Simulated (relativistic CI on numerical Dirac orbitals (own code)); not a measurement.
## Line list: Electric-dipole lines, Sg78+

Calculated at this level of theory: Dirac-Coulomb-Breit CI, KLI orbitals optimised for each configuration, model QED, unscaled Slater integrals (own radial code, finite nucleus).

Configurations in the expansion (outside the closed core [Ne] 3s2): 3p6 3d10, 3p6 3d9 4s, 3p6 3d9 4p, 3p6 3d9 4d, 3p5 3d10 4s, 3p6 3d9 4f, 3p6 3d8 4s2, 3p5 3d10 4p, 3p6 3d8 4s 4p, 3p5 3d10 4d, 3p6 3d8 4s 4d, 3p6 3d9 5s, 3p6 3d8 4p2, 3p5 3d9 4s2, 3p5 3d10 4f, 3p6 3d9 5p. Levels of other configurations are missing.

| λ vac (Å) | Lower | Upper | A (s⁻¹) | log gf | S velocity/length |
| --- | --- | --- | --- | --- | --- |
| 2.1008 | 3p6 3d10 1S_0 [1] | 3p5 3d10 4d 1P°_1 [69] | 6.76e+14 | 0.13 | 0.98 |
| 2.2296 | 3p6 3d10 1S_0 [1] | 3p6 3d9 4f 1P°_1 [59] | 2.00e+15 | 0.65 | 0.96 |
| 2.3643 | 3p6 3d10 1S_0 [1] | 3p6 3d9 4f 1P°_1 [47] | 1.64e+15 | 0.62 | 0.96 |
| 2.6855 | 3p6 3d9 4s 3D_3 [2] | 3p5 3d9 4s2 3F°_4 [176] | 1.01e+14 | -0.01 | 0.97 |
| 4.7138 | 3p6 3d9 4s 3D_2 [7] | 3p5 3d10 4s 3P°_1 [85] | 1.20e+14 | 0.08 | 0.99 |
| 4.7300 | 3p6 3d9 4p 3F°_2 [8] | 3p6 3d9 5s 3D_1 [86] | 1.08e+14 | 0.03 | 0.99 |
| 6.4981 | 3p6 3d9 4p 3F°_4 [10] | 3p6 3d9 5s 3D_3 [80] | 4.41e+13 | 0.29 | 1.00 |
| 12.202 | 3p6 3d9 4p 3P°_2 [4] | 3p5 3d10 4p 3P_1 [21] | 2.09e+13 | 0.15 | 0.96 |
| 12.275 | 3p6 3d9 4p 3F°_3 [5] | 3p5 3d10 4p 3D_2 [20] | 1.13e+13 | 0.11 | 0.96 |
| 12.311 | 3p6 3d9 4s 1D_2 [3] | 3p5 3d10 4s 1P°_1 [15] | 1.26e+13 | -0.07 | 0.96 |
| 12.351 | 3p6 3d9 4s 3D_3 [2] | 3p5 3d10 4s 3P°_2 [14] | 9.45e+12 | 0.03 | 0.96 |
| 12.574 | 3p6 3d9 4p 3F°_2 [8] | 3p6 3d9 4d 3F_2 [34] | 8.60e+12 | 0.01 | 0.97 |
| 12.615 | 3p6 3d9 4p 3P°_2 [4] | 3p6 3d9 4d 3F_3 [19] | 7.38e+12 | 0.09 | 1.02 |
| 12.632 | 3p6 3d9 4p 3F°_3 [5] | 3p6 3d9 4d 3F_3 [19] | 9.44e+12 | 0.20 | 0.98 |
| 12.710 | 3p6 3d9 4p 3F°_2 [8] | 3p6 3d9 4d 3G_3 [32] | 1.65e+13 | 0.45 | 1.03 |
| 12.724 | 3p6 3d9 4p 3F°_3 [5] | 3p6 3d9 4d 3G_4 [18] | 1.64e+13 | 0.55 | 1.03 |
| 12.766 | 3p6 3d9 4p 3P°_2 [4] | 3p6 3d9 4d 3D_2 [17] | 8.35e+12 | 0.01 | 0.99 |
| 12.819 | 3p5 3d10 4p 3D_2 [20] | 3p5 3d10 4d 3F°_3 [66] | 1.38e+13 | 0.38 | 1.01 |
| 13.549 | 3p6 3d9 4s 3D_3 [2] | 3p6 3d9 4p 3D°_3 [13] | 8.07e+12 | 0.19 | 0.98 |
| 13.572 | 3p6 3d9 4s 3D_1 [6] | 3p6 3d9 4p 3D°_2 [25] | 7.16e+12 | -0.01 | 1.00 |
| 13.599 | 3p6 3d9 4s 3D_2 [7] | 3p6 3d9 4p 3D°_2 [25] | 7.30e+12 | 0.01 | 0.98 |
| 13.602 | 3p6 3d9 4s 1D_2 [3] | 3p6 3d9 4p 3D°_3 [13] | 6.29e+12 | 0.09 | 1.01 |
| 13.644 | 3p6 3d9 4s 3D_1 [6] | 3p6 3d9 4p 3P°_1 [24] | 1.19e+13 | 0.00 | 0.97 |
| 13.674 | 3p6 3d9 4s 3D_2 [7] | 3p6 3d9 4p 3F°_3 [23] | 1.41e+13 | 0.44 | 1.02 |
| 13.680 | 3p6 3d9 4s 3D_3 [2] | 3p6 3d9 4p 3F°_4 [10] | 1.40e+13 | 0.55 | 1.02 |
| 13.696 | 3p6 3d9 4s 1D_2 [3] | 3p6 3d9 4p 1P°_1 [12] | 1.05e+13 | -0.05 | 0.96 |
| 13.716 | 3p5 3d10 4s 3P°_2 [14] | 3p5 3d10 4p 3D_3 [52] | 1.40e+13 | 0.44 | 0.99 |
| 13.719 | 3p6 3d9 4s 1D_2 [3] | 3p6 3d9 4p 1D°_2 [11] | 1.01e+13 | 0.15 | 0.98 |
| 31.551 | 3p6 3d9 4p 3D°_3 [13] | 3p6 3d9 4d 3F_4 [30] | 1.10e+12 | 0.17 | 1.03 |
| 31.682 | 3p6 3d9 4p 3F°_4 [10] | 3p6 3d9 4d 3G_5 [27] | 1.44e+12 | 0.38 | 1.07 |

Terms are leading LS components. Brackets give the number of a level in order of energy, since labels repeat. The list gives strong lines, with weight on those to low levels, among the lowest 200 of 465 levels, so that lines to higher ones, which can be the strongest, are missing. Levels whose partners in the same complex of configurations lie outside the list can be far off, and so can their lines. Rates are taken at the computed energies, electric ones in the length gauge. A velocity-to-length ratio far from 1 marks an uncertain rate.

At this charge energies of transitions that change n are usually good to better than 1 %, and those within a shell (Δn = 0) to a few per cent.

LS names give the leading component of a level, which can be under half, so a name can repeat, a term be missing and a line seem to break the LS rules.

Timing: the run behind this took 2 s of wall time on one thread (processor not recorded).
